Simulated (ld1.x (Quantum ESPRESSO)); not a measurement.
## How hard is this silver PAW potential?

```json
{
  "Element": "silver",
  "Generator": "ld1.x (Quantum ESPRESSO) 7.5",
  "Type": "PAW",
  "Functional": "PBEsol",
  "Relativity": "scalar-relativistic",
  "Frozen core": "[Ar] 3d10 4s2",
  "Valence charge": "17",
  "Reference configuration": "4p6 4d9 5s2 5p0",
  "Partial waves": "5s (bound): rcut 1.50, rcutus 2.05 bohr; 5s channel at 1.4 Ry: rcut 1.50, rcutus 2.05 bohr; 4p (bound): rcut 1.70, rcutus 2.10 bohr; 5p (bound, empty): rcut 1.70, rcutus 2.10 bohr; 4d (bound): rcut 1.00, rcutus 1.30 bohr; 4d channel at 1.75 Ry: rcut 1.00, rcutus 1.30 bohr",
  "Local potential": "all-electron potential smoothed inside 1.80 bohr (lloc = -1)",
  "Core correction": "a·sin(br)/r model core, default radius (core density twice the valence density)",
  "Augmentation charge": "PSQ, inside the norm-conserving radii"
}
```

The pseudo-atom Hamiltonian at the reference potential is diagonalised in spherical Bessel functions j_l(qr) that vanish at 20 bohr, with q² up to the cutoff. All-electron valence levels (Ry): 5s -0.4111, 4p -4.5925, 5p -0.0876, 4d -0.7871.

Question: How do the lowest levels (Ry) of each channel move with the cutoff, and are there ghosts?

Answer:

| cutoff (Ry) | s #1 | s #2 | p #1 | p #2 | d #1 | d #2 | f #1 | Σ f·Δε (mRy) |
| --- | --- | --- | --- | --- | --- | --- | --- | --- |
| 8 | -0.4114 | -0.0649 | -0.2206 | 0.0378 | 0.0552 | 0.1155 | 0.1126 | 33812.9 |
| 18 | -2.1749 | -0.4110 | -4.5914 | -0.0875 | -0.1876 | 0.0667 | 0.1126 | 5403.1 |
| 35 | -2.4230 | -0.4111 | -4.5924 | -0.0876 | -0.6767 | 0.0640 | 0.1126 | 993.8 |
| 55 | -2.4282 | -0.4111 | -4.5925 | -0.0876 | -0.7844 | 0.0637 | 0.1126 | 24.5 |
| 90 | -2.4283 | -0.4111 | -4.5925 | -0.0876 | -0.7868 | 0.0637 | 0.1126 | 3.1 |
| 140 | -2.4283 | -0.4111 | -4.5925 | -0.0876 | -0.7871 | 0.0637 | 0.1126 | 0.5 |
| 400 | -2.4283 | -0.4111 | -4.5925 | -0.0876 | -0.7871 | 0.0637 | 0.1126 | 0.0 |

Result: ghost state, extra bound levels that the all-electron valence spectrum of the same l lacks: s at -33.0 eV (a true bound ghost makes a file unfit for plane-wave use); 10 mRy is reached at 70 Ry and 1 mRy at 110 Ry.

Test run stopped at test 1 of 7 (negative rho).

Run time: the run behind this took 1.1 s (wall time) on one thread (processor not recorded).
